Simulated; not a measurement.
An input meant for BH2(CF3) (CH₂BF₃) (charge 0, singlet; atoms displaced at random, 0.03 Å in each coordinate).

```yaml
crystal:
  periodic: [false, false, false]
  atoms:
    - {symbol: B, position_ang: [0.483326, 0.824982, 0.051460]}
    - {symbol: H, position_ang: [1.672518, 0.800093, 0.014527]}
    - {symbol: H, position_ang: [-0.142604, 1.855617, -0.161616]}
    - {symbol: C, position_ang: [-0.348749, -0.578710, 0.056177]}
    - {symbol: F, position_ang: [0.234468, -1.616843, 0.717034]}
    - {symbol: F, position_ang: [-0.441758, -0.857595, -1.247206]}
    - {symbol: F, position_ang: [-1.537046, -0.465374, 0.561869]}
basis:
  gaussian: {orbitals: def2-mTZVP, nuclear_model: gaussian}
hamiltonian: {xc: {name: HF}}
correlation: {method: mp2, frozen_orbitals: {B: 0}}
output: {forces: true}
```

```sh
$ dft run in.yaml --threads 4 --pin off --events-out ev --progress --plain --max-ram 3916MiB
```

It prints (some lines left out):

```
Functional definition: HF
Error: "frozen_orbitals" has no count for H
```

In this input frozen orbitals are typed for one element alone, and the program wants a count for each (the count typed has to fit that element's core, too). The program refused the input.

Cost: the run behind this (7 atoms in its input) lasted 0.05 s of wall time on 4 threads of Arm Neoverse V1. The host was shared, so the time is rough. The program was a development build.
